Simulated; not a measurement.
`N[SiH2]C[SeH]` + NH₃ → `NC[SeH]` + `N[SiH3]`  (substitution at a C–Si bond)

Isolated molecules relaxed with PBE0-D4/def2-TZVP; ΔE leaves out vibrations. CBS: MP2 limit from def2 TZ/QZ plus the TZ coupled-cluster correction, frozen cores. This one scheme is used for every species. For Se outer-core shells are correlated without core-valence functions, which leaves a few kJ/mol of doubt a bond. Scalar relativity is left out up to krypton. One conformer a species, not always the lowest.

`N[SiH2]C[SeH]`:

Z-matrix (Å, degrees):
```
Si
C 1 1.871
N 1 1.714 2 108.2
H 1 1.489 2 111.9 3 -117.6
H 1 1.496 2 106.1 3 125.1
Se 2 1.961 1 109.7 3 -60.1
H 2 1.090 1 114.1 3 177.1
H 2 1.092 1 110.2 3 54.6
H 3 1.008 1 118.9 2 56.0
H 3 1.006 1 120.1 2 -159.9
H 6 1.470 2 95.2 1 -54.5
```

NH₃:

```xyz
4

N    -0.091   -0.267    0.005
H     0.812   -0.187   -0.446
H    -0.728    0.340   -0.497
H     0.008    0.114    0.938
```

`NC[SeH]`:

```xyz
8

N    -0.777    0.817    0.342
C    -0.170   -0.464    0.090
Se    1.723   -0.499    0.600
H    -1.774    0.782    0.162
H    -0.375    1.536   -0.246
H    -0.207   -0.826   -0.943
H    -0.641   -1.215    0.725
H     2.221   -0.130   -0.731
```

`N[SiH3]`:

Cartesian coordinates in Å:
```
N 0.601 0.337 -0.814
Si -0.276 -0.252 0.543
H 0.772 1.325 -0.906
H 0.461 -0.085 -1.719
H 0.319 0.346 1.766
H -1.737 0.059 0.562
H -0.139 -1.731 0.568
```

```tsv
species	CCSD/CBS(def2) energy (Eh)
`N[SiH2]C[SeH]`	-2786.75015
NH₃	-56.50119
`NC[SeH]`	-2496.42479
`N[SiH3]`	-346.79199
```

Work out ΔE.

ΔE = (-2496.42479) + (-346.79199) − (-2786.75015) − (-56.50119) = 0.03456 Eh = +21.7 kcal/mol. CCSD(T)/CBS gives +22.2 kcal/mol.

Largest T1 diagnostic among the species: 0.009.

The D4 term adds +2.1 kcal/mol with B3LYP and +1.2 kcal/mol with PBE0; it sums over pairs of atoms, weighted by their polarisabilities, and B3LYP, whose exchange is more repulsive, gets the larger term. In def2-TZVPP, CCSD(T) changes the Hartree–Fock value by +3.8 kcal/mol (the triples alone add +0.5 kcal/mol) and MP2 changes it by +5.1 kcal/mol.

B3LYP here is the variant with VWN-RPA as its local correlation; programs differ in this.

Wall times of runs on species here (4 to 11 atoms): PBE0-D4/def2-TZVPP single point (4 runs), 0.46 to 3.6 s each; PBE0-D4/def2-TZVP vibrational analysis (3 runs), 7.5 s to 1.9 min each; PBE0-D4/def2-TZVP relaxation (4 runs), 2.4 to 41 s each; CCSD(T)/def2-TZVPP single point (4 runs), 1.6 s to 3.3 min each. They ran on 2 to 4 threads of various AMD EPYC and Arm Neoverse processors. The hosts were shared with other jobs. The program was a development build.
